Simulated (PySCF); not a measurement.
`C[C@@H]1CC[C@@H](CF)O1`: 4 charge schemes on one density

C6H11FO.
Z-matrix (Å and degrees, GFN2-xTB geometry), rows numbered from 1:
```
C 
C   1  1.5188
C   2  1.5326  1  114.47
C   3  1.5281  2  102.15  1  -156.36
C   4  1.5440  3  103.34  2    26.21
C   5  1.5344  4  112.48  3  -129.83
F   6  1.3731  5  111.53  4    48.50
O   5  1.4130  4  107.46  3    -7.11
H   1  1.0869  2  109.93  3    56.92
H   1  1.0863  2  109.89  3   176.34
H   1  1.0865  2  109.85  3   -63.47
H   2  1.1019  1  109.86  3   123.91
H   3  1.0911  2  109.22  1   -39.28
H   3  1.0873  2  112.53  1    82.18
H   4  1.0898  3  110.38  2   -91.26
H   4  1.0878  3  112.76  2   146.92
H   5  1.0980  4  112.09  3   110.10
H   6  1.0945  5  110.65  4   -70.23
H   6  1.0934  5  110.16  4   167.00
```

Density: PBE0/pcSseg-1 (PySCF); schemes: Mulliken, IAO, Hirshfeld and ESP-fitted. One conformer (not necessarily the lowest) at the GFN2-xTB geometry, without solvent, vibrations or thermal averaging.

**Question.** Atoms with like bonding are taken together and averaged. Which atoms carry the lowest charge in the Mulliken, IAO, Hirshfeld and ESP-fitted schemes?

**Answer.** The schemes don't all agree: Mulliken O8 (-0.506); IAO C1 (-0.425); Hirshfeld O8 (-0.149); ESP-fitted C1 (-0.690).

**Question.** At which atom do the 4 schemes differ most?

**Answer.** At C2: from -0.019 (Mulliken) to +0.550 e (ESP-fitted), 0.569 e apart.

**Question.** Give the atomic charges in each scheme.

**Answer.** In e; atoms taken as equivalent share a row and are averaged (×n: the atom named and its like, n in all):

| atom | environment | Mulliken | IAO | Hirshfeld | ESP-fitted |
| --- | --- | --- | --- | --- | --- |
| C1 | methyl carbon | -0.199 | -0.425 | -0.124 | -0.690 |
| C2 | sp3 carbon bound to oxygen | -0.019 | +0.098 | +0.045 | +0.550 |
| C3 | ring CH2 carbon | -0.190 | -0.275 | -0.076 | -0.254 |
| C4 | ring CH2 carbon | -0.222 | -0.288 | -0.080 | -0.085 |
| C5 | sp3 carbon bound to oxygen | -0.028 | +0.067 | +0.037 | +0.193 |
| C6 | sp3 C–F carbon | +0.225 | +0.026 | +0.016 | -0.125 |
| F7 | alkyl fluorine | -0.340 | -0.330 | -0.112 | -0.193 |
| O8 | cyclic ether oxygen | -0.506 | -0.417 | -0.149 | -0.469 |
| H9/H10/H11 | methyl hydrogen | +0.114 | +0.146 | +0.043 | +0.174 |
| H12 | methine hydrogen | +0.107 | +0.121 | +0.028 | -0.010 |
| H13 | methylene hydrogen | +0.114 | +0.133 | +0.037 | +0.092 |
| H14 | methylene hydrogen | +0.125 | +0.143 | +0.045 | +0.068 |
| H15 | methylene hydrogen | +0.135 | +0.145 | +0.033 | +0.067 |
| H16 | methylene hydrogen | +0.129 | +0.144 | +0.042 | +0.043 |
| H17 | methine hydrogen | +0.114 | +0.138 | +0.041 | +0.061 |
| H18 | methylene hydrogen | +0.098 | +0.134 | +0.044 | +0.097 |
| H19 | methylene hydrogen | +0.116 | +0.149 | +0.046 | +0.135 |

Mean size of the charges over all atoms: ESP-fitted 0.192 e, IAO 0.183 e, Mulliken 0.158 e, Hirshfeld 0.057 e. Each set sums to the total charge, 0, to within 0.001 e. The IAO scheme counts the electrons in orthogonalised intrinsic atomic orbitals, a minimal basis polarised so that it spans the occupied orbitals exactly. The ESP scheme fits charges at the nuclei, held to the total charge, to the electrostatic potential on points at 1.4 to 2.0 times the van der Waals radii.

Some averages cover members that differ in this geometry: H9/H10/H11, ESP-fitted +0.160 to +0.185 e.

**Question.** How closely do the schemes follow one another over all atoms?

**Answer.** Correlation coefficient and root-mean-square difference: IAO with Hirshfeld 0.99, 0.146 e; Mulliken with Hirshfeld 0.92, 0.133 e; Mulliken with IAO 0.91, 0.086 e; Hirshfeld with ESP-fitted 0.84, 0.209 e; IAO with ESP-fitted 0.82, 0.150 e; Mulliken with ESP-fitted 0.62, 0.208 e.

**Question.** Sum the charges by element, for elements with more than one atom.

**Answer.** 
```csv
element,atoms,Mulliken,IAO,Hirshfeld,ESP-fitted
C,6,-0.433,-0.796,-0.183,-0.412
H,11,+1.279,+1.543,+0.444,+1.073
```

**Question.** How many electrons does the Hirshfeld scheme count on C5?

**Answer.** Z − q = 6 − (+0.037) = 5.963.

The PBE0/pcSseg-1 NMR shielding run behind this (19 atoms in its input) took 53 s of wall time on one thread of Arm Neoverse N1, with a peak memory of 0.85 GiB. The host was shared with other jobs, which can slow a run.
